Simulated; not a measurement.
Bk2+, configuration [Rn] 5f8 7d1 (not the ground configuration). All-electron calculation, Dirac Kohn-Sham, BLYP, spin-unpolarised, spherical densities, point nucleus; open shells are shared between the two j in proportion to 2j + 1. Program: a radial shooting solver on a logarithmic mesh with Libxc functionals.

Radial electron density D(r) = 4 pi r^2 rho(r):

```
   r/bohr * D(r) (the largest magnitude, 190, reaches the edge; | marks zero)
0.0007247 |     *
 0.001006 |        *
 0.001408 |             *
  0.00197 |                   *
 0.002735 |                          *
 0.003827 |                                  *
 0.005355 |                                         *
 0.007433 |                                            *
   0.0104 |                                          *
  0.01456 |                                       *
  0.02021 |                                       *
  0.02827 |                                                *
  0.03925 |                                                      *
  0.05493 |                                               *
  0.07686 |                                             *
   0.1067 |                                                     *
   0.1493 |                                          *
   0.2089 |                                  *
     0.29 |                                      *
   0.4058 |                    *
   0.5679 |             *
   0.7884 |          *
    1.103 |     *
    1.544 |  *
    2.143 |*
    2.999 *
    4.196 *
    5.825 *
    8.152 *
    11.41 *
```

D(r) has 5 maxima, at r = 0.00792, 0.0389, 0.109, 0.268, 5.60 bohr, and minima at 0.0167, 0.0687, 0.193, 3.90 bohr, inside which lie 2.10, 10.86, 30.30, 94.08 electrons.

Run time: the run behind this took 0.21 s (wall time) on one thread (processor not recorded).
